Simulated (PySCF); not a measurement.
# Stationary points of At(OH)₃

Computed with PySCF, PBE0, basis At def2-SVP with ECP60, O def2-SVP, H def2-SVP (scalar-relativistic core potentials, no spin–orbit coupling, density fitting).

Relaxations began from a few typed shapes. The search is not exhaustive: other isomers or separated fragments can lie lower, and high-lying points may rest on an excited occupation.

```
   spin  group                                                                    bonds                                                                  angles      imaginary modes (cm⁻¹)  ΔE (kJ/mol)  ΔE with ZPE (kJ/mol)
singlet     C1  At–O 2.097 Å, At–O 2.132 Å, At–O 2.174 Å, O–H 0.967 Å (×2), O–H 0.976 Å  At–O–H 98.5°, At–O–H 108.7°, At–O–H 109.1°, O–At–O 81.1°, O–At–O 86.6°                        none          0.0                   0.0
singlet     C1  At–O 2.097 Å, At–O 2.133 Å, At–O 2.173 Å, O–H 0.967 Å (×2), O–H 0.975 Å  At–O–H 98.9°, At–O–H 109.0°, At–O–H 109.5°, O–At–O 81.4°, O–At–O 87.1°                        none          0.6                   0.4
singlet    C3h                                      At–O 2.181 Å (×3), O–H 0.969 Å (×3)                                  At–O–H 109.6° (×3), O–At–O 120.0° (×3)  515i, 515i, 483i, 21i, 21i        107.9                     –
```

The lowest minimum found is the singlet C1: At–O 2.097 Å, At–O 2.132 Å, At–O 2.174 Å, O–H 0.967 Å (×2), O–H 0.976 Å; At–O–H 98.5°, At–O–H 108.7°, At–O–H 109.1°, O–At–O 81.1°, O–At–O 86.6°.

For the lowest minimum: spin–orbit coupling, left out here, can matter for elements this heavy.

Run times: 3 timed runs behind this (inputs of 7 atoms) needed 85 s to 1.8 min of wall time each, on 2 to 4 threads of AMD EPYC 9R45 (Zen 5), where recorded. Some hosts were shared with other jobs.
